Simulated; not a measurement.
Calculated with an electronic-structure code (gas phase, PBE0-D4/def2-TZVP geometries, no zero-point term in ΔE). CCSD(T)/CBS is the MP2 limit (def2-TZVPP, def2-QZVPP) plus CCSD(T) − MP2 in def2-TZVPP, frozen cores. Functionals use def2-TZVPP. B3LYP here is the variant with VWN-RPA as its local correlation; programs differ in this. Elements past krypton have def2 core potentials. For Sn outer-core shells are correlated without core-valence functions, which leaves a few kJ/mol of doubt a bond. Each species was taken in one conformer, which may not be the lowest. Close contacts that the SMILES don't draw, and that count in the energies: H···Al 1.96 Å in `[AlH2][SiH2][CH2][SnH3]`.

Consider the formal exchange of groups at the Sn–C bond: `N[C](=O)[SnH3]` + `NC[SiH2][AlH2]` → `[AlH2][SiH2][CH2][SnH3]` + `NC(N)=O`.

Q: Is it downhill or uphill in electronic energy at CCSD(T)/CBS, and by how much? (Best estimate.)

A: The calculation gave: Downhill: ΔE = -33.1 kcal/mol.

Q: What do these levels give: PBE0-D4, B3LYP-D4, ωB97X-V, ωB97M-V, r2SCAN, PBE0, B3LYP, HF/def2-TZVPP, MP2/def2-TZVPP, HF/def2-QZVPP, MP2/def2-QZVPP, SCS-MP2/def2-QZVPP? (Best estimate.)

A: The calculation gave: PBE0-D4 -33.6, B3LYP-D4 -29.7, ωB97X-V -31.9, ωB97M-V -32.4, r2SCAN -33.2, PBE0 -32.5, B3LYP -27.6, HF/def2-TZVPP -30.3, MP2/def2-TZVPP -34.2, HF/def2-QZVPP -30.2, MP2/def2-QZVPP -34.6, SCS-MP2/def2-QZVPP -32.3 kcal/mol.

Largest T1 diagnostic among the species: 0.016.

In def2-TZVPP, CCSD(T) changes the Hartree–Fock value by −2.0 kcal/mol (the triples alone add −0.2 kcal/mol) and MP2 changes it by −3.9 kcal/mol. From PBE to PBE0 (25 % exact exchange), in def2-TZVPP and without D4, ΔE moves by −2.9 kcal/mol.

Wall-clock times of runs on species here (8 to 13 atoms): PBE0-D4/def2-TZVPP single point (4 runs), 1.3 to 3.5 s each; B3LYP-D4/def2-TZVPP single point (4 runs), 1.6 to 6 s each; wB97X-V/def2-TZVPP single point (4 runs), 3.5 to 9 s each; MP2/def2-QZVPP single point (4 runs), 8 to 24 s each; PBE0-D4/def2-TZVP relaxation (4 runs), 11 to 35 s each; CCSD(T)/def2-TZVPP single point (4 runs), 29 s to 2.7 min each. They ran on 4 threads of various Arm Neoverse and Intel Xeon processors. The hosts were shared with other jobs. The program was a development build.
